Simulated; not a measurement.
Polarisabilities and homonuclear dispersion coefficients (atomic units). Method: scalar-relativistic Kohn-Sham, LDA (Slater exchange, Perdew-Wang correlation), spin-polarised, spherical densities, finite nucleus; open shells are filled with parallel spins first (spin-orbit coupling, left out, can overturn this in heavy ions); Fermi nuclear charge, rms radius of each element as measured or else 0.836 A^(1/3) + 0.57 fm; computed with a radial shooting solver on a logarithmic mesh with Libxc functionals. Response by self-consistent Sternheimer equations with the Hartree and adiabatic LDA kernel, the relativistic mass of each level held fixed and spin-orbit coupling left out. For heavy and open-shell atoms this level of theory can miss by tens of per cent. "Uncoupled" leaves out the induced potential. Quadrupole and octupole values are given only where no p, d or f shell is open.

| species | configuration | alpha1 (bohr^3) | alpha1, uncoupled | alpha2 (bohr^5) | alpha3 (bohr^7) | C6 | C8 | recommended alpha1 |
|---|---|---|---|---|---|---|---|---|
| Bk | [Rn] 5f9 7s2 | 123.8 | 236.2 | - | - | 1816 | - | 125 +/- 25 |
| Cm3+ | [Rn] 5f7 | 8.450 | 18.07 | - | - | 61.11 | - | - |
| Ag+ | [Kr] 4d10 | 10.74 | 16.92 | 73.00 | 459.6 | 64.57 | 1476 | - |
| Cm | [Rn] 5f7 6d1 7s2 | 127.2 | 245.2 | - | - | 1908 | - | 144 +/- 25 |
| Pr3+ | [Xe] 4f2 | 7.319 | 13.17 | - | - | 44.13 | - | - |
| Rh | [Kr] 4d8 5s1 | 51.34 | 86.70 | - | - | 453.6 | - | 66 +/- 10 |
| Co+ | [Ar] 3d8 | 10.58 | 14.22 | - | - | 37.94 | - | - |

Recommended values: Schwerdtfeger and Nagle, table of static dipole polarisabilities (2023 update), measured or computed.

Timing: 7 timed runs behind this needed 1.4 to 4.9 s of wall time each (median 2.9 s), on one thread (processor not recorded).
